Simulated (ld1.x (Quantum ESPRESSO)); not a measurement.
**Scattering properties, PAW potential for dysprosium (Dy)**

* Element: Dy
* Generator: ld1.x (Quantum ESPRESSO) 7.5
* Type: PAW
* Functional: BP86
* Relativity: scalar-relativistic
* Frozen core: [Kr] 4d10
* Valence charge: 20
* Reference configuration: 4f9 5s2 5p6 5d1 6s2 6p0
* Partial waves: 5s (bound): rcut 1.65, rcutus 1.95 bohr; 6s (bound): rcut 1.65, rcutus 1.95 bohr; 5p (bound): rcut 2.00, rcutus 2.40 bohr; 6p (bound, empty): rcut 2.00, rcutus 2.40 bohr; 5d (bound): rcut 1.45, rcutus 1.85 bohr; 5d channel at 2.1 Ry: rcut 1.45, rcutus 1.85 bohr; 4f (bound): rcut 0.85, rcutus 1.15 bohr; 4f channel at 2.95 Ry: rcut 0.85, rcutus 1.15 bohr
* Local potential: all-electron potential smoothed inside 1.95 bohr (lloc = -2)
* Core correction: Bessel-smoothed model core, default radius (core density twice the valence density)
* Augmentation charge: PSQ, inside the norm-conserving radii

The phase is arctan(r·u′/u) with u = r·R(r), unwrapped; energies in Ry, scanned from -6 to 5 Ry. A pole is an energy at which the radial function vanishes at the test radius. The pseudo phase is shifted by a multiple of π to meet the all-electron one at the reference energy, and phase errors are pseudo minus all-electron; the curves can meet again beyond the range given. Levels narrower than the energy grid can be missing from the lists of poles.

Question: For each channel, where are the poles, and over which energies does the pseudopotential scatter like the atom?

Answer:

```csv
channel,radius (bohr),reference energy (Ry),"poles, all-electron","poles, pseudo",unbroken range about the reference energy with phases within 0.05 rad,phase error 1 Ry above the reference energy (rad)
s,2.60,-0.32,"-3.78, 3.79","-3.78, 3.42",below 4.2,-0.009
p,2.60,-0.10,-1.81,"-1.81, 3.83",below 1.2,-0.016
d,2.60,-0.18,0.97,0.97,the whole range,+0.000
f,2.60,-0.68,"-0.65, 4.34","-0.65, 4.35",the whole range,+0.000
```

The ghost test of this file was not conclusive. Its overlap operator is not positive definite in a basis up to 400 Ry (lowest eigenvalue d -0.35), so the file is unfit for use: the generalised eigenproblem breaks down once the basis is large enough, and its test numbers describe a broken file.

Phases in the s channel:

```
E (Ry)  all-electron  pseudo
 -6.00         1.386   1.386
 -5.74         1.379   1.378
 -5.48         1.370   1.370
 -5.22         1.359   1.359
 -4.96         1.345   1.345
 -4.70         1.323   1.323
 -4.44         1.283   1.283
 -4.18         1.154   1.154
 -3.92        -1.187  -1.186
 -3.66        -1.655  -1.655
 -3.40        -1.723  -1.723
 -3.14        -1.756  -1.757
 -2.88        -1.780  -1.781
 -2.62        -1.802  -1.802
 -2.36        -1.824  -1.824
 -2.10        -1.847  -1.847
 -1.84        -1.873  -1.874
 -1.58        -1.905  -1.905
 -1.32        -1.944  -1.944
 -1.06        -1.994  -1.994
 -0.80        -2.062  -2.062
 -0.54        -2.160  -2.160
 -0.28        -2.308  -2.308
 -0.02        -2.548  -2.549
  0.24        -2.937  -2.939
  0.50        -3.440  -3.447
  0.76        -3.866  -3.875
  1.02        -4.137  -4.147
  1.28        -4.303  -4.313
  1.54        -4.410  -4.420
  1.80        -4.484  -4.495
  2.06        -4.538  -4.550
  2.32        -4.579  -4.593
  2.58        -4.612  -4.628
  2.84        -4.640  -4.657
  3.10        -4.663  -4.683
  3.36        -4.683  -4.707
  3.62        -4.702  -4.731
  3.88        -4.718  -4.754
  4.14        -4.734  -4.779
  4.40        -4.748  -4.807
  4.66        -4.763  -4.842
  4.92        -4.777  -4.889
```

The calculation behind this took 1.7 s of wall time on one thread (processor not recorded).
